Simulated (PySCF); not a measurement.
Someone meant to run CASSCF(4,3)/STO-3G run with PySCF on C2H5F3OSi (SMILES CO[SiH2]C(F)(F)F), singlet, at a GFN2-xTB geometry.

Here is a job for PySCF.
```python
from pyscf import gto, scf, mcscf
import numpy

mol = gto.M(
    atom='''
Si   -0.287693   -1.171250   -0.175212
O    -1.702555   -0.530963   -0.568045
C    -2.572496    0.401954    0.024551
C     0.991609    0.279104    0.131043
F     1.128788    1.087247   -0.940737
F     0.604165    1.088116    1.147836
F     2.235233   -0.133148    0.445751
H     0.085999   -1.838192   -1.404261
H    -0.246619   -1.909268    1.084375
H    -3.305508    0.689886   -0.728865
H    -3.083864   -0.049751    0.875829
H    -2.030206    1.286232    0.361035
''',
    basis='sto-3g',
    charge=0,
    spin=0,
    verbose=4,
)

mf = scf.RHF(mol)
mf.kernel()
mc = mcscf.CASSCF(mf, 3, 4)
mc.fix_spin_(ss=0.0)
mc.max_cycle_macro = 1
mc.kernel()
occ = numpy.linalg.eigvalsh(mc.fcisolver.make_rdm1(mc.ci, mc.ncas, mc.nelecas))[::-1]
ss = mc.fcisolver.spin_square(mc.ci, mc.ncas, mc.nelecas)[0]
print('natural occupations', occ.round(4), ' <S^2>', round(ss, 4))
```

It wrote (shortened):

```
******** <class 'pyscf.mcscf.mc1step.CASSCF'> ********
CAS (2e+2e, 3o), ncore = 31, nvir = 10
max_cycle_macro = 1
max_cycle_micro = 4
conv_tol = 1e-07
conv_tol_grad = None
orbital rotation max_stepsize = 0.02
orbital rotation threshold for CI restart = 0.01
augmented hessian ah_max_cycle = 30
augmented hessian ah_conv_tol = 1e-12
augmented hessian ah_linear dependence = 1e-14
augmented hessian ah_level shift = 1e-08
augmented hessian ah_start_tol = 2.5
augmented hessian ah_start_cycle = 3
augmented hessian ah_grad_trust_region = 3
kf_trust_region = 3
kf_interval = 4
ci_response_space = 4
ci_grad_trust_region = 3
with_dep4 0
natorb = False
canonicalization = True
sorting_mo_energy = False
ao2mo_level = 2
internal_rotation = False
******** <class 'pyscf.fci.addons.SpinPenaltyFCISolver'> ********
max. cycles = 50
conv_tol = 1e-08
davidson only = True
linear dependence = 1e-12
level shift = 0.001
max iter space = 12
nroots = 1
pspace_size = 400
spin = None
CASCI E = -731.300997422221  S^2 = 0.0000000
Set conv_tol_grad to 0.000316228
macro iter   1 (  7 JK    2 micro), CASSCF E = -731.301466794927  dE = -4.69372706e-04  S^2 = 0.0000000
               |grad[o]|=0.00304  |grad[c]|=0.0053  |ddm|=0.00738  |maxRot[o]|=0.0674
1-step CASSCF not converged,   1 macro (  7 JK   2 micro) steps
CASSCF canonicalization
Density matrix diagonal elements [1.99808989 1.99923773 0.00267238]
CASSCF energy = -731.301466794927
CASCI E = -731.301466794927  E(CI) = -3.62429668859886  S^2 = 0.0000000
natural occupations [1.9993 1.998  0.0027]  <S^2> 0.0
```

### Question
Diagnose this run.

### Answer
max_cycle_macro is too small. The run doesn't converge: `1-step CASSCF not converged,   1 macro (  7 JK   2 micro) steps`. Mend: leave the default.
```diff
 mc.fix_spin_(ss=0.0)
-mc.max_cycle_macro = 1
 mc.kernel()
```
The mended run converges to -731.31206 Eh.
